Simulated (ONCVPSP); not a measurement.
**francium: from the effect back to the setting (ONCV)**

Base potential:

- Element: francium
- Generator: ONCVPSP 4.0.1
- Type: optimised norm-conserving Vanderbilt (ONCV)
- Functional: PBE
- Relativity: scalar-relativistic
- Frozen core: [Xe] 4f14 5d10
- Valence charge: 9
- Reference configuration: 6s2 6p6 7s1
- Partial waves: 6s+7s: rc 3.05 bohr, ncon 4, nbas 7, qcut 4.6 1/bohr, 3 projectors, debl 0.8 Ha; 6p: rc 3.60 bohr, ncon 4, nbas 7, qcut 3.8 1/bohr, 1 projector; d scattering state at 0.07 Ha: rc 2.95 bohr, ncon 4, nbas 7, qcut 3.3 1/bohr, 2 projectors, debl 2.6 Ha; f scattering state at 0.19 Ha: rc 3.75 bohr, ncon 3, nbas 6, qcut 3.3 1/bohr, 2 projectors, debl 3.3 Ha
- Local potential: polynomial inside 2.10 bohr (lpopt 5, dvloc0 6 Ha)
- Core correction: none

Cutoffs, loose and tight: the cutoffs (Ha) at which the residual kinetic energy of the hardest occupied pseudo-wave falls to 1 and 0.1 mHa per electron. They do not see the model core or the augmentation charge, which bear on the density cutoff. Test errors are all-electron minus pseudo excitation energies from the reference, over the configurations 6s2 6p6 7s0; 6s2 6p6 7s0.5; 6s2 6p6 7s0 7p1; 6s2 6p5 7s1; variants that change the core or the reference have their own tests.

Only the scale of all radii (base = 1) is moved (5 further runs of the sweep failed or gave no value and are left out):

```
scale of all radii (base = 1)  cutoff, loose  cutoff, tight  bound ghosts  largest test error (meV)
                         0.77         8.3 Ha         9.9 Ha          none                       -14
                          0.9         6.9 Ha         8.4 Ha             p                       -27
                         0.97         6.2 Ha         7.7 Ha             d                       -27
                         1.01         5.8 Ha         7.2 Ha          none                       -30
```

Q: One more run gave cutoff, loose: 7.5 Ha; cutoff, tight: 8.8 Ha; bound ghosts: none; largest test error (meV): -20. Which value of the scale of all radii (base = 1) was used?

A: 0.85. The loose cutoff moves one way along this sweep, from 8.3 Ha at 0.77 to 5.8 Ha at 1.01, which places the run between 0.77 and 0.9.

Timing: 6 timed runs behind this took 4.2 to 4.7 s of wall time each (median 4.6 s), on one thread (processor not recorded).
